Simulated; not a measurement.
Values are calculated unless marked as measured or tabulated.
Question: All-electron atom: Es30+ in [Xe] 4f14 5d1. Level of theory: Dirac Kohn-Sham, PBE, spin-unpolarised, spherical densities, point nucleus; open shells fill j = l - 1/2 first (a radial shooting solver on a logarithmic mesh with Libxc functionals).

Spin-orbit splittings of the eigenvalues, e(l+1/2) - e(l-1/2), with zeta = 2 splitting/(2l+1) and mean radii in bohr:

| shell | occ. | splitting (eV) | zeta (eV) | <r> j=l-1/2 | <r> j=l+1/2 |
|---|---|---|---|---|---|
| 2p | 6 | 5559 | 3706 | 0.04023 | 0.05147 |
| 3p | 6 | 1309 | 872.5 | 0.1227 | 0.1428 |
| 3d | 10 | 253.3 | 101.3 | 0.1225 | 0.1283 |
| 4p | 6 | ? | ? | 0.2790 | 0.3164 |
| 4d | 10 | 64.68 | 25.87 | 0.3093 | 0.3199 |
| 4f | 14 | 18.23 | 5.208 | 0.3005 | 0.3054 |
| 5p | 6 | 110.3 | 73.51 | 0.5583 | 0.6165 |
| 5d | 1 | 19.57 | 7.828 | 0.6402 | 0.6555 |
| 6p | 0 | 47.51 | 31.68 | 0.9514 | 1.026 |

Estimate the 4p splitting.

Answer: 359.0 eV (zeta = 239.3 eV).

Time and hardware: the run behind this needed 0.17 s of wall time on one thread (processor not recorded).
